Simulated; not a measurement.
A set of 12 reactions (group exchange), with CCSD(T)/CBS values in kJ/mol:

```json
{"reaction": "`[SiH3][GeH2][CH2]S` + `[CH3][AlH][CH3]` → `[CH3][Al]([CH3])[CH2]S` + `[SiH3][GeH3]`", "ΔE": "-33.4"}
{"reaction": "`C[O][Ge]([F])([F])[SeH]` + `FC(F)F` → `FC(F)(F)[SeH]` + `C[O][GeH]([F])[F]`", "ΔE": "122.5"}
{"reaction": "`CCS[Si](O)(O)O` + `C[O][AlH2]` → `O[Si](O)(O)[O][AlH2]` + `CCSC`", "ΔE": "-133.0"}
{"reaction": "`BrCBr` + `C[SiH3]` → `C[SiH2]CBr` + HBr", "ΔE": "-69.0"}
{"reaction": "`[CH3][Sb]([CH3])[OH]` + `C[NH][GeH3]` → `CC[NH][GeH3]` + `[CH3][SbH][OH]`", "ΔE": "29.1"}
{"reaction": "`B[Si](O)(F)[SiH3]` + `[SiH3]C1[SiH2]S1` → `[SiH3]C1([SiH3])[SiH2]S1` + `B[SiH](O)F`", "ΔE": "-29.2"}
{"reaction": "`[SiH3][C](=S)[GeH3]` + `[GeH3][SiH2][GeH2][SiH2][GeH3]` → `[SiH3][GeH2][SiH2][GeH2][SiH2][GeH3]` + `S=[CH][GeH3]`", "ΔE": "-27.0"}
{"reaction": "`[BH2][SnH2][NH2]` + `C/N=C/[SeH]` → `BC/N=C/[SeH]` + `[NH2][SnH3]`", "ΔE": "-9.9"}
{"reaction": "`CC#[C][GeH2][OH]` + `C=C[SiH](O)O` → `C=C[SiH](O)[GeH2][OH]` + `CC#CO`", "ΔE": "239.4"}
{"reaction": "`F[Si](F)(Cl)Cl` + `[SiH3]Cl` → `F[Si](F)(Cl)[SiH2]Cl` + HCl", "ΔE": "105.0"}
{"reaction": "`C[S][Zn][Cl]` + `C=CCC` → `C=CCCC` + `[SH][Zn][Cl]`", "ΔE": "-26.2"}
{"reaction": "`C[SiH2][Se]C#N` + `CC(=N)C=O` → `C[SiH2][Se]C=O` + `CC(=N)C#N`", "ΔE": "-9.4"}
```

Calculated with an electronic-structure code (gas phase, PBE0-D4/def2-TZVP geometries, no zero-point term in ΔE). CCSD(T)/CBS adds triple-zeta CCSD(T) − MP2 to the extrapolated MP2 energy (def2 sets, frozen cores). This one scheme is used for every species. Double bonds are as drawn, so ΔE can hold a change between cis and trans. Functionals use def2-TZVPP. B3LYP here is the variant with VWN-RPA as its local correlation; programs differ in this. Elements past krypton have def2 core potentials. For Br, Ge, Sb, Se, Sn outer-core shells are correlated without core-valence functions, which leaves a few kJ/mol of doubt a bond. Scalar relativity is left out up to krypton. Each species was taken in one conformer, which may not be the lowest. Close contacts that the SMILES don't draw, and that count in the energies: S···Al 2.52 Å in `[CH3][Al]([CH3])[CH2]S`.

Task: Give the mean, mean absolute and largest difference (level minus CCSD(T)/CBS, kJ/mol) for: PBE-D4, PBE0-D4, B3LYP-D4, ωB97M-V, PBE, r2SCAN, HF/def2-TZVPP, MP2/def2-TZVPP, SCS-MP2/def2-TZVPP, CCSD/def2-TZVPP, CCSD(T)/def2-TZVPP, HF/def2-QZVPP, MP2/def2-QZVPP, CCSD/CBS(def2). (Estimate.)

Result: Computed: 
| level | mean | mean absolute | largest |
| --- | --- | --- | --- |
| PBE-D4 | -4.4 | 14.0 | -44.7 |
| PBE0-D4 | -3.5 | 9.0 | -32.2 |
| B3LYP-D4 | -1.8 | 6.6 | -20.6 |
| ωB97M-V | -1.7 | 4.2 | -10.3 |
| PBE | -3.5 | 14.0 | -41.7 |
| r2SCAN | -2.4 | 7.3 | -14.6 |
| HF/def2-TZVPP | 4.0 | 9.4 | 20.6 |
| MP2/def2-TZVPP | 1.9 | 4.6 | 14.4 |
| SCS-MP2/def2-TZVPP | 2.5 | 5.1 | 14.8 |
| CCSD/def2-TZVPP | 0.5 | 2.9 | -6.2 |
| CCSD(T)/def2-TZVPP | 0.1 | 1.8 | -4.8 |
| HF/def2-QZVPP | 3.9 | 9.7 | 22.2 |
| MP2/def2-QZVPP | 1.8 | 4.6 | 13.1 |
| CCSD/CBS(def2) | 0.4 | 1.7 | -3.8 |

The largest T1 diagnostic in the set is 0.014, for `[SiH3][C](=S)[GeH3]` (customary mark 0.02).

CCSD(T)/CBS is a level of theory with its own doubt, and the functionals carry their triple-zeta basis error, so these figures describe this set and don't rank the functionals.

Wall-clock times of runs on species here (2 to 20 atoms): PBE-D4/def2-TZVPP single point (48 runs), 0.25 to 17 s each on 2 to 6 threads, plus one NVIDIA H100 GPU for 5 of the runs; B3LYP-D4/def2-TZVPP single point (48 runs), 0.25 to 16 s each on 2 to 6 threads, plus one NVIDIA H100 GPU for 5 of the runs; CCSD(T)/def2-QZVPP single point (5 runs), 0.95 to 44 s each on 2 to 4 threads, plus one NVIDIA H100 GPU for one of the runs; wB97M-V/def2-TZVPP single point (48 runs), 0.8 to 35 s each on 2 to 6 threads, plus one NVIDIA H100 GPU for 5 of the runs; PBE0-D4/def2-TZVP relaxation (48 runs), 0.65 s to 3.8 min each on 2 to 6 threads, plus one NVIDIA H100 GPU for 8 of the runs; PBE0-D4/def2-TZVP vibrational analysis (33 runs), 1.5 s to 6 min each on 2 to 4 threads, plus one NVIDIA H100 GPU for 2 of the runs. They ran on various AMD EPYC, Arm Neoverse and Intel Xeon processors (where recorded). Some hosts and some GPUs were shared with other jobs. The program was a development build.
